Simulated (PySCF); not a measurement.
[Ac(NH3)]3+ at several levels of theory

Computed with PySCF 2.14.0 (density fitting, no spin-orbit coupling) at the geometry relaxed with B3LYP:

```xyz
5
[Ac(NH3)]3+ (singlet)
Ac    0.0000    0.0000   -0.1484
N     0.0000    0.0000    2.4225
H     0.9376    0.0000    2.8813
H    -0.4688    0.8120    2.8813
H    -0.4688   -0.8120    2.8813
```

```json
{"level": "B3LYP", "basis": "Ac Stuttgart RSC 1997 with ECP60, N def2-SVP, H def2-SVP", "state": "singlet", "HOMO (eV)": "-25.64", "gap (eV)": "7.26", "charge on Ac1 (e)": "2.52", "population of f-type functions on Ac1 (core shells left out)": "0.08", "dipole about the centre of mass (D)": "4.11", "largest force component (eV/Å)": "0.01"}
{"level": "BP86", "basis": "the same", "state": "singlet", "HOMO (eV)": "-24.62", "gap (eV)": "5.72", "charge on Ac1 (e)": "2.49", "population of f-type functions on Ac1 (core shells left out)": "0.09", "dipole about the centre of mass (D)": "4.35", "largest force component (eV/Å)": "0.49"}
{"level": "B3LYP", "basis": "Ac Stuttgart RSC 1997 with ECP60, N def2-TZVP, H def2-TZVP", "state": "singlet", "HOMO (eV)": "-25.58", "gap (eV)": "7.22", "charge on Ac1 (e)": "2.59", "population of f-type functions on Ac1 (core shells left out)": "0.07", "dipole about the centre of mass (D)": "4.15", "largest force component (eV/Å)": "0.50"}
{"level": "B3LYP", "basis": "Ac cc-pVDZ-X2C, N x2c-SVPall, H x2c-SVPall", "state": "singlet", "HOMO (eV)": "-25.60", "gap (eV)": "7.32", "charge on Ac1 (e)": "2.54", "population of f-type functions on Ac1 (core shells left out)": "0.07", "dipole about the centre of mass (D)": "4.06", "largest force component (eV/Å)": "0.05"}
```

Charges are Mulliken's, which hang on the basis. The relaxation used the grid (50, 194), these runs (75, 302) or, all-electron (x2c bases, spin-free X2C Hamiltonian), (99, 590).

Question: A further run in the first row's basis gives HOMO (eV) -29.33, gap (eV) 14.25, charge on Ac1 (e) 2.66, population of f-type functions on Ac1 (core shells left out) 0.06, dipole about the centre of mass (D) 3.43, largest force component (eV/Å) 1.21. Which level was it?
A. TPSSh
B. wB97X
C. HF

Answer: C. The others give HOMO -28.28 eV (wB97X); -25.15 eV (TPSSh).

In the first row's basis the gap widens with exact exchange: 5.7 eV for BP86 (none); 6.8 to 7.3 eV for TPSSh, B3LYP (a fixed share); 12.6 to 14.3 eV for wB97X, Hartree–Fock (rising or full at long range).

Time and hardware: 7 timed runs behind this (inputs of 5 atoms) needed 4 to 49 s of wall time each (median 8.8 s), on 2 threads of Arm Neoverse V1. The hosts were shared with other jobs.
